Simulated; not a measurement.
Reactions of C₂H₅NS (`CSC=N`).

Gas-phase electronic energies from the program, PBE0-D4/def2-TZVP geometries. CCSD(T)/CBS adds triple-zeta CCSD(T) − MP2 to the extrapolated MP2 energy (def2 sets, frozen cores). This one scheme is used for every species. Each species was taken in one conformer, which may not be the lowest.

```tsv
reaction	CCSD/CBS(def2) (kJ/mol)	CCSD(T)/CBS(def2) (kJ/mol)
`CSC=N` + `[OH][AlH2]` → `N=C[O][AlH2]` + CH₃SH	21	25
`CSC=N` + `CN[Si](N)(F)F` → `CN[Si](F)(F)NC` + `N=CS`	47	48
`CSC=N` + `CN[Si](O)(F)Cl` → `CN[Si](F)(Cl)OC` + `N=CS`	61	63
`CSC=N` + `CNC=O` → `CN(C=N)C=O` + CH₃SH	-1	0
```

Largest T1 diagnostic: 0.015, for `CN(C=N)C=O`.

Wall-clock times of runs on species here: PBE0-D4/def2-TZVP vibrational analysis (5 runs), 7.5 s to 1.7 min each. They ran on 2 to 4 threads of various Arm Neoverse and Intel Xeon processors (where recorded). Some shared hosts; development build.
